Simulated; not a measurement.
The ruthenium ion Ru3+, configuration [Kr] 4d5 (the NIST ground configuration).

Calculated with a radial shooting solver on a logarithmic mesh with Libxc functionals: non-relativistic Kohn-Sham, exchange-only PBE, spin-polarised, spherical densities, point nucleus; open shells are filled with parallel spins first (spin-orbit coupling, left out, can overturn this in heavy ions); relativity is left out, which matters for an element this heavy.

Energy parts (eV):
total: -120795.487
kinetic: 120795.487
electron-nucleus: -286284.302
Hartree: 48168.370
exchange: -3475.041

Orbitals (lengths in bohr, moments of r in powers of bohr; r(max) is where P^2 peaks; r(90%) holds 90 % of the orbital's charge):
[
 {"orbital": "1s up", "occ.": "1", "eigenvalue (eV)": "-21366.90", "r(90%)": "0.0616", "r(max)": "0.02291"},
 {"orbital": "1s down", "occ.": "1", "eigenvalue (eV)": "-21366.91", "r(90%)": "0.0616", "r(max)": "0.02291"},
 {"orbital": "2s up", "occ.": "1", "eigenvalue (eV)": "-3045.589", "r(90%)": "0.232", "r(max)": "0.1277"},
 {"orbital": "2s down", "occ.": "1", "eigenvalue (eV)": "-3044.720", "r(90%)": "0.232", "r(max)": "0.1277"},
 {"orbital": "2p up", "occ.": "3", "eigenvalue (eV)": "-2820.332", "r(90%)": "0.210", "r(max)": "0.1003"},
 {"orbital": "2p down", "occ.": "3", "eigenvalue (eV)": "-2819.700", "r(90%)": "0.210", "r(max)": "0.1003"},
 {"orbital": "3s up", "occ.": "1", "eigenvalue (eV)": "-562.0003", "r(90%)": "0.611", "r(max)": "0.3729"},
 {"orbital": "3s down", "occ.": "1", "eigenvalue (eV)": "-561.5673", "r(90%)": "0.611", "r(max)": "0.3730"},
 {"orbital": "3p up", "occ.": "3", "eigenvalue (eV)": "-473.7355", "r(90%)": "0.615", "r(max)": "0.3598"},
 {"orbital": "3p down", "occ.": "3", "eigenvalue (eV)": "-473.2281", "r(90%)": "0.615", "r(max)": "0.3599"},
 {"orbital": "3d up", "occ.": "5", "eigenvalue (eV)": "-311.4378", "r(90%)": "0.610", "r(max)": "0.3010"},
 {"orbital": "3d down", "occ.": "5", "eigenvalue (eV)": "-310.6447", "r(90%)": "0.609", "r(max)": "0.3013"},
 {"orbital": "4s up", "occ.": "1", "eigenvalue (eV)": "-106.5638", "r(90%)": "1.51", "r(max)": "0.9391"},
 {"orbital": "4s down", "occ.": "1", "eigenvalue (eV)": "-102.0987", "r(90%)": "1.50", "r(max)": "0.9338"},
 {"orbital": "4p up", "occ.": "3", "eigenvalue (eV)": "-80.0563", "r(90%)": "1.65", "r(max)": "0.9904"},
 {"orbital": "4p down", "occ.": "3", "eigenvalue (eV)": "-75.4210", "r(90%)": "1.65", "r(max)": "0.9838"},
 {"orbital": "4d up", "occ.": "5", "eigenvalue (eV)": "-38.3795", "r(90%)": "2.21", "r(max)": "1.164"},
 {"orbital": "4d down", "occ.": "0", "eigenvalue (eV)": "-33.7608", "r(90%)": "2.28", "r(max)": "1.157"}
]

The highest occupied level is 4d up at -38.380 eV. Spin moment in Bohr magnetons: 5. Summed over all electrons, <r^2> = 26.53 bohr^2, which gives a Langevin (diamagnetic) susceptibility term of -21 x 10^-6 cm^3/mol. The spin density at the nucleus is -2.521 e/bohr^3 (1s -0.031, 2s -0.805, 3s 0.198, 4s -1.882).

Time and hardware: the run behind this took 0.26 s (wall time) on one thread (processor not recorded).
